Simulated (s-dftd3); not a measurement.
CH₂NO, charge -1, singlet, geometry from GFN2-xTB (a state made from the parent by changing its charge); D3(bj) for b97d (s-dftd3).

Here is a job for s-dftd3.
```
$ s-dftd3 mol.xyz --bj b97d --json dftd3.json --noedisp --grad

# file mol.xyz
5

N      0.89461821    -0.77000683    -0.05385205
C     -0.27414061    -0.22065679     0.04968248
O     -0.64358705     0.97086377     0.00844482
H      1.60645784    -0.03987476    -0.19427966
H     -1.07524524    -1.01304683     0.20559058
```

What the program printed (banner, timings and long lists left out):

```
-----------------------------------
 s i m p l e   D F T - D 3  v1.4.0
-----------------------------------

Rational (Becke-Johnson) damping: b97d-D3(BJ)
---------------------
  s6         1.0000
  s8         2.2609
  s9         0.0000
  a1         0.5545
  a2         3.2297
 alp        14.0000
--------------------

Dispersion energy:      -6.6479272120385E-03 Eh

Gradient norm:           5.3078766954780E-04 Eh/a0
--------------------------------------------------
     #    Z           dE/dx      dE/dy      dE/dz
--------------------------------------------------
     1    7 N     1.920E-04 -1.120E-04 -1.543E-05
     2    6 C    -6.661E-05 -3.052E-05  1.039E-05
     3    8 O    -2.344E-04  2.595E-04  9.914E-06
     4    1 H     2.646E-04 -3.006E-05 -3.029E-05
     5    1 H    -1.556E-04 -8.692E-05  2.541E-05
--------------------------------------------------

Virial:
--------------------------------------------------
      component           x          y          z
--------------------------------------------------
          x       1.764E-03 -4.038E-04 -1.871E-04
          y      -4.038E-04  8.204E-04 -1.006E-05
          z      -1.871E-04 -1.006E-05  2.370E-05
--------------------------------------------------

[Info] JSON dump of results written to 'dftd3.json'
```
